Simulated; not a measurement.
Consider the formal loss of a carbene: `C[O][W]([NH2])(=[O])=[O]` → `[CH2]` (triplet) + `[NH2][W](=[O])(=[O])[OH]`.

Computed with an electronic-structure code on PBE0-D4/def2-TZVP structures; ΔE is electronic, products minus reactants. CCSD(T)/CBS adds triple-zeta CCSD(T) − MP2 to the extrapolated MP2 energy (def2 sets, frozen cores). This one scheme is used for every species. DFT in def2-TZVPP. Triplets are unrestricted, without spin–orbit coupling. def2 core potentials past Kr. For W outer-core shells are correlated without core-valence functions, which leaves a few kJ/mol of doubt a bond. Each species was taken in one conformer, which may not be the lowest.

```csv
level,ΔE (eV)
r2SCAN-D4,3.80
r2SCANh,3.76
r2SCAN0,3.72
CCSD/def2-TZVPP,3.81
```

(1) What does CCSD(T)/CBS give? (Estimate.)

Largest T1 diagnostic among the species: 0.022, so the coupled-cluster value is less sure than usual.

## Answers

(1) Computed: +4.01 eV. The listed levels differ from it by -0.21, -0.25, -0.29, -0.20 eV.

From BLYP to BHLYP (50 % exact exchange), in def2-TZVPP and without D4, ΔE moves by −0.09 eV. Leaving LDA and LC-ωPBE aside and taking each functional with its dispersion term where it has one, the values, not all of them listed here, spread over 0.42 eV, from r2SCAN0-D4 to ωB97X-V. LDA lies +0.72 eV from PBE without D4. In def2-TZVPP, CCSD(T) changes the Hartree–Fock value by +1.32 eV (the triples alone add +0.12 eV) and MP2 changes it by +1.41 eV.

CCSD(T)/CBS has its own doubt, a few kJ/mol and more with outer-core shells, so smaller differences from it don't rank the levels.

Wall-clock times of runs on species here (3 to 11 atoms): PBE0-D4/def2-TZVPP single point (3 runs), 0.5 to 2.4 s each; r2SCAN-D4/def2-TZVPP single point (3 runs), 0.91 to 4.4 s each; PBE0-D4/def2-TZVP relaxation (3 runs), 2.4 to 72 s each; CCSD(T)/def2-TZVPP single point (3 runs), 1 s to 4.2 min each. They ran on 2 to 4 threads of various AMD EPYC, Arm Neoverse and Intel Xeon processors. The hosts were shared with other jobs. The program was a development build.
